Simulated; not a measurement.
Reaction (formal exchange of groups at a Zn–S bond): `C[SiH2][S][Zn][F]` + `CCC1CO1` → `[F][Zn][CH]1CO1` + `CCS[SiH2]C`

Gas-phase electronic energies from the program, PBE0-D4/def2-TZVP geometries. CBS: MP2 limit from def2 TZ/QZ plus the TZ coupled-cluster correction, frozen cores. DFT in def2-TZVPP. B3LYP here is the variant with VWN-RPA as its local correlation; programs differ in this. Scalar relativity is left out up to krypton. One conformer a species, not always the lowest.

| level | ΔE (kJ/mol) |
| --- | --- |
| ωB97M-V | 146.1 |
| B2PLYP | 144.3 |
| B3LYP | 141.7 |
| HF/def2-TZVPP | 174.5 |
| SCS-MP2/def2-TZVPP | 145.1 |
| HF/def2-QZVPP | 177.0 |
| SCS-MP2/def2-QZVPP | 149.5 |
| MP2/CBS(def2) | 151.4 |

Task: What does CCSD(T)/CBS give? (Best estimate.)

Result: Computed: +152.1 kJ/mol. The listed levels differ from it by -6.0, -7.8, -10.4, 22.4, -7.0, 24.9, -2.6, -0.7 kJ/mol.

Largest T1 diagnostic among the species: 0.016.

In def2-TZVPP, CCSD(T) changes the Hartree–Fock value by −28.8 kJ/mol (the triples alone add −4.0 kJ/mol) and MP2 changes it by −29.5 kJ/mol. From PBE to PBE0 (25 % exact exchange), in def2-TZVPP and without D4, ΔE moves by +13.2 kJ/mol.

CCSD(T)/CBS has its own doubt, a few kJ/mol, so smaller differences from it don't rank the levels.

Wall-clock times of runs on species here (8 to 15 atoms): PBE0-D4/def2-TZVPP single point (4 runs), 1.4 to 4.8 s each on 2 to 4 threads, plus one NVIDIA H100 GPU for one of the runs; PBE0-D4/def2-TZVP vibrational analysis (3 runs), 88 s to 3.2 min each on 4 threads. They ran on various AMD EPYC, Arm Neoverse and Intel Xeon processors. The hosts and some GPUs were shared with other jobs. The program was a development build.
